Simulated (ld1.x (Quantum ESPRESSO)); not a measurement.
## Building the ultrasoft potential for tantalum (PBE, scalar-relativistic).

```
Element                 : tantalum (Ta)
Generator               : ld1.x (Quantum ESPRESSO) 7.5
Type                    : ultrasoft
Functional              : PBE
Relativity              : scalar-relativistic
Frozen core             : [Xe]
Valence charge          : 19
Reference configuration : 4f14 5d3 6s2 6p0
Partial waves           : 6s (bound): rcut 2.55, rcutus 2.90 bohr; 6s channel at 0.1 Ry: rcut 2.55, rcutus 2.90 bohr; 6p (bound, empty): rcut 2.55, rcutus 3.50 bohr; 6p channel at 0.35 Ry: rcut 2.55, rcutus 3.50 bohr; 5d (bound): rcut 0.50, rcutus 0.65 bohr; 5d channel at 0.2 Ry: rcut 0.50, rcutus 0.65 bohr; 4f (bound): rcut 0.90, rcutus 1.20 bohr; 4f channel at 1.25 Ry: rcut 0.90, rcutus 1.20 bohr
Local potential         : all-electron potential smoothed inside 0.80 bohr (lloc = -1)
Core correction         : a·sin(br)/r model core inside 0.30 bohr
Augmentation charge     : PSQ, radius 0.55 bohr
```

All-electron outer shells of the reference configuration (PBE, scalar-relativistic, ld1.x):

| shell | level (eV) | outermost node (bohr) | outermost maximum (bohr) |
| --- | --- | --- | --- |
| 5s | -73.00 | 0.54 | 0.98 |
| 5p | -39.40 | 0.58 | 1.13 |
| 4f | -24.70 | – | 0.44 |
| 6s | -5.44 | 1.32 | 2.78 |
| 5d | -3.59 | 0.65 | 1.58 |
| 6p | -1.39 | 1.60 | 3.89 |

(1) Does this generation succeed?

## Answers

(1) No. ld1.x (Quantum ESPRESSO) 7.5 stopped with "compute_chi: chi too large beyond r_c": the function χ = (ε − T − V_loc)φ does not vanish beyond the cutoff radius.

The calculation behind this lasted 0.12 s of wall time on one thread (processor not recorded).
